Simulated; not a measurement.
Es+, configuration [Rn] 5f9 7s1 7p2 (not the ground configuration). Method: scalar-relativistic Kohn-Sham, r2SCAN, spin-unpolarised, spherical densities, finite nucleus; meta-GGA in the generalised Kohn-Sham scheme; Fermi nuclear charge, rms radius 5.85 fm (estimated from 0.836 A^(1/3) + 0.57 fm); computed with a radial shooting solver on a logarithmic mesh with Libxc functionals.

Normalised radial functions P(r) = r R(r), r in bohr:

```
   r/bohr * 5d, o 5f, + 7s (the largest magnitude, 1.35, reaches the edge; | marks zero, & curves that meet)
0.0008216                             &+
 0.001141                             &+
 0.001571                             &+
 0.002163                             &+
 0.002979                             &+
 0.004135                             &+
 0.005694                             &+
 0.007842                             &+
   0.0108                             &
  0.01499                             &*
  0.02065                            +o *
  0.02843                           + o  *
  0.03915                            +o     *
  0.05435                             +o       *
  0.07485                             | +o       *
   0.1031                             | +  o   *
    0.142                             &        o
   0.1971                 *        +  |          o
   0.2714              *            + |        o
   0.3737                            *o  +
   0.5146                 o           |   +              *
   0.7144         o                 + |                          *
   0.9839         o            +      |                  *
    1.355               o           + |      *
    1.866                     o       | *    +
     2.59                          o  *            +
    3.567                            o*          +
    4.912                             &     +
    6.765                             & +
    9.391                             &
    12.93                             &
```

5d: eigenvalue -158.52 eV, 2 radial nodes at r = 0.141, 0.379 bohr, <r> = 0.755 bohr, 90 % of the charge inside 1.09 bohr. 5f: eigenvalue -26.786 eV, 1 radial node at r = 0.377 bohr, <r> = 1.06 bohr, 90 % of the charge inside 1.66 bohr. 7s: eigenvalue -14.018 eV, 6 radial nodes at r = 0.0134, 0.0560, 0.144, 0.314, 0.655, 1.48 bohr, <r> = 3.19 bohr, 90 % of the charge inside 4.58 bohr.

The calculation behind this took 0.15 s of wall time on one thread (processor not recorded).
